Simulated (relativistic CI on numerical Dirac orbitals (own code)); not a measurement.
# Slater and spin-orbit integrals, Ac19+

Method of calculation: Dirac-Coulomb-Breit CI, KLI orbitals optimised for each configuration, model QED, unscaled Slater integrals (own radial code, finite nucleus).

Slater integrals F^k, G^k are unscaled and averaged over j, outside the closed core [Kr] 4d10 4f14; ζ comes from projecting the Hamiltonian with its Breit term on Σ l·s of the shell.

- 5s²5p⁶5d²: F^2(5d,5d) = 125420, F^4(5d,5d) = 86584, ζ(5d) = 26398 cm⁻¹; <r>(5d) = 0.8397, <r^2>(5d) = 0.7911 (bohr units).
- 5s²5p⁶5d5f: ζ(5d) = 26590, F^2(5d,5f) = 112220, F^4(5d,5f) = 76010, G^1(5d,5f) = 138230, G^3(5d,5f) = 88070, G^5(5d,5f) = 64089, ζ(5f) = 3451.3 cm⁻¹; <r>(5d) = 0.8392, <r^2>(5d) = 0.7905, <r>(5f) = 0.9683, <r^2>(5f) = 1.061 (bohr units).
- 5s²5p⁵5d³: ζ(5p) = 263740, F^2(5d,5d) = 125540, F^4(5d,5d) = 86667, F^2(5p,5d) = 130450, G^1(5p,5d) = 161750, G^3(5p,5d) = 103200, ζ(5d) = 26574 cm⁻¹; <r>(5p) = 0.7502, <r^2>(5p) = 0.6292, <r>(5d) = 0.8387, <r^2>(5d) = 0.7892 (bohr units).

Question: Give the Racah parameters of the d shell in 5s²5p⁶5d².

Answer: B = F²/49 − 5F⁴/441 = 1578 cm⁻¹ and C = 35F⁴/441 = 6872 cm⁻¹.

In this model ζ of a weakly bound d, f or g electron outside closed shells comes out too small, for d by up to a factor of two or three and at times with the wrong sign; that of an outer p electron is too small as well.

Averages of the first 10 configurations, taken without configuration mixing, which lowers the lowest level and can move excited configurations by several eV; other configurations of the list can lie among them:

```tsv
Configuration	Parity	States	Average energy above the lowest level (eV)
5s²5p⁶5d²	even	45	13.0
5s²5p⁶5d5f	odd	140	127.6
5s²5p⁵5d³	odd	720	126.7
5s²5p⁶5d6s	even	20	111.4
5s²5p⁶5d5g	even	180	218.9
5s5p⁶5d³	even	240	224.8
5s²5p⁵5d²5f	even	3780	240.3
5s²5p⁶5d6p	odd	60	149.0
5s²5p⁶5f6s	odd	28	227.5
5s²5p⁶6s6p	odd	12	248.9
```

Run time: the calculation behind this took 2 s of wall time on one thread of Arm Neoverse V2. The host was shared, so the time is rough.
